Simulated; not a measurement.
Results of a calculation; reference values are marked as such.
Question: Species: Cf3+. Configuration: [Rn] 5f8 7p1 (not the ground configuration). Level of theory: Dirac Kohn-Sham, exchange-only B88, spin-unpolarised, spherical densities, point nucleus; open shells fill j = l - 1/2 first (a radial shooting solver on a logarithmic mesh with Libxc functionals). Some entries of the table are withheld. Estimate them.

orbital  occ.  eigenvalue (hartree)  <r> (bohr)  <r^2> (bohr^2)
1s1/2       2             -4979.550     0.01237       0.0002170
2s1/2       2             -954.0191     0.05106        0.003165
2p1/2       2             -921.3304     0.04098        0.002150
2p3/2       4             -727.4982     0.05209        0.003309
3s1/2       2                   (1)      0.1334         0.02055
3p1/2       2             -231.7863      0.1249         0.01835
3p3/2       4             -186.3787      0.1448         0.02440
3d3/2       4             -163.7712      0.1244         0.01816
3d5/2       6             -154.9288      0.1301         0.01974
4s1/2       2             -66.03874      0.2884         0.09405
4p1/2       2             -59.28103      0.2858         0.09314
4p3/2       4             -47.06695      0.3240          0.1193
4d3/2       4             -36.55899      0.3183          0.1167
4d5/2       6             -34.37113      0.3293          0.1247
4f5/2       6             -20.52756      0.3132          0.1142
4f7/2       8             -19.92791      0.3185          0.1179
5s1/2       2             -16.07316      0.5890          0.3881
5p1/2       2             -13.32979      0.6083             (2)
5p3/2       4             -10.21605      0.6885             (3)
5d3/2       4              -6.23742      0.7551          0.6472
5d5/2       6              -5.77283      0.7824          0.6948
6s1/2       2              -3.29064       1.275           1.814
6p1/2       2              -2.45305         (4)           2.212
6p3/2       4              -1.91521         (5)           2.979
5f5/2       6              -1.44502       1.080           1.394
5f7/2       2              -1.37788       1.107           1.469
6d3/2       0              -0.98002         (6)           5.517
7s1/2       0              -0.94490       2.935           9.553
6d5/2       0              -0.93507         (7)           5.986
7p1/2       1              -0.74488       3.370           12.61
7p3/2       0              -0.65384       3.785           15.89

Answer: 
(1) 3s1/2 eigenvalue (hartree): -246.5551
(2) 5p1/2 <r^2> (bohr^2): 0.4157
(3) 5p3/2 <r^2> (bohr^2): 0.5321
(4) 6p1/2 <r> (bohr): 1.405
(5) 6p3/2 <r> (bohr): 1.631
(6) 6d3/2 <r> (bohr): 2.204
(7) 6d5/2 <r> (bohr): 2.297

Cost: the run behind this took 0.32 s of wall time on one thread (processor not recorded).
